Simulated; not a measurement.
`O[SiH2]SS`. Total charge 0; spin multiplicity 1.

```xyz
8

O     1.450   -1.029   -0.091
Si    0.221   -0.303   -0.892
S    -0.163    1.693   -0.203
S    -0.555    1.137    1.749
H     1.329   -1.145    0.854
H    -1.042   -1.066   -0.734
H     0.635   -0.189   -2.309
H    -1.876    0.903    1.627
```

List the harmonic frequencies (cm⁻¹, unscaled) at PBE0-D4/def2-TZVP. (An estimate is asked.)

Computed: 79, 142, 235, 257, 344, 486, 526, 591, 727, 850, 880, 892, 912, 953, 2223, 2257, 2669, 3898.

Is this a minimum?

Yes, all 18 modes are real.

Give the ideal-gas thermochemistry at 298.15 K and 1 bar (rigid rotor, harmonic oscillator; point group C1, symmetry number 1).

Zero-point energy 113.2 kJ/mol; H(298) − E = 133.0 kJ/mol; entropy 340.2 J/(mol·K), of which translation 167.7, rotation 113.2, vibration 59.2; G(298) − E = 31.6 kJ/mol. Modes under 100 cm⁻¹ are hindered rotations or soft bends, so the harmonic entropy is rough.

Rotational constants (cm⁻¹)?

0.1846, 0.07563, 0.05961.

Wall times of runs on this molecule (8 atoms): PBE0-D4/def2-TZVP relaxation, 51 s; PBE0-D4/def2-TZVP vibrational analysis, 2.2 min. They ran on 4 threads (processor not recorded). The program was a development build.
